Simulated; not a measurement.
Task: Numerical settings for the uranium ion U+, [Rn] 5f3 7s2. All-electron calculation, Dirac Kohn-Sham, LDA (Slater exchange, Perdew-Wang correlation), spin-unpolarised, spherical densities, finite nucleus; open shells are shared between the two j in proportion to 2j + 1; Fermi nuclear charge, rms radius 5.8571 fm. Program: a radial shooting solver on a logarithmic mesh with Libxc functionals. The defaults (mesh step 0.008 in ln r, mesh end at 40 bohr or more with all orbitals vanishing there, Anderson mixing 0.5 over 9 steps, residual threshold near 1e-9 with the energy settled to 1e-9 hartree or 1e-11 of itself, here a cap of 64 iterations) give E = -28050.621 hartree and 7s1/2 at -10.129 eV in 15 iterations. Run on one thread of a shared host, so times are rough (Arm Neoverse N1): 0.26 s of CPU time, 0.26 s wall, 15 iterations on 2398 mesh points. One setting is changed at a time: mesh step in ln r 0.12; mesh step in ln r 0.02; mesh step in ln r 0.08; residual threshold 0.001; residual threshold 1e-16; mixing 2.5; linear mixing, mixing 0.5; linear mixing, mixing 0.05; mixing history 20; iteration cap 3. Which runs fail to converge, and which converge to a wrong energy?

Result: Not converged within the cap: mesh step in ln r 0.12; mesh step in ln r 0.08; residual threshold 1e-16; linear mixing, mixing 0.05; iteration cap 3. No run marked as converged misses the energy by more than 1 mhartree.
